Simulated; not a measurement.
Results of a calculation; reference values are marked as such.
The antimony ion Sb3+, 48 electrons, occupied as [Kr] 4d10 5s2.

Level of theory: Dirac Kohn-Sham, PBE, spin-unpolarised, spherical densities, point nucleus; speed of light set to 171.295 atomic units (1.25 times the physical value, a model run) (a radial shooting solver on a logarithmic mesh with Libxc functionals).

Energy parts (eV):
| part | energy |
|---|---|
| total | -174655.052 |
| kinetic | 180552.961 |
| electron-nucleus | -419196.622 |
| Hartree | 68558.318 |
| exchange-correlation | -4569.709 |

Orbitals (lengths in bohr, moments of r in powers of bohr; <r^-3> diverges for s and p1/2):
orbital,occ.,eigenvalue (eV),<r^-3>,small-component weight
1s1/2,2,-29894.85,-,2.22e-02
2s1/2,2,-4533.566,-,4.69e-03
2p1/2,2,-4245.606,-,4.70e-03
2p3/2,4,-4089.504,4496,4.56e-03
3s1/2,2,-911.6376,-,1.37e-03
3p1/2,2,-793.2505,-,1.33e-03
3p3/2,4,-764.5259,839.1,1.29e-03
3d3/2,4,-551.5627,133.4,1.22e-03
3d5/2,6,-545.3772,127.5,1.21e-03
4s1/2,2,-173.9410,-,3.75e-04
4p1/2,2,-133.8820,-,3.36e-04
4p3/2,4,-128.5739,155.2,3.25e-04
4d3/2,4,-63.7989,17.82,2.35e-04
4d5/2,6,-62.9899,16.91,2.32e-04
5s1/2,2,-38.3490,-,6.78e-05

The highest occupied level is 5s1/2 at -38.349 eV. The density falls to 0.001 e/bohr^3 at r = 3.47 bohr.

The calculation behind this took 0.15 s (wall time) on one thread (processor not recorded).
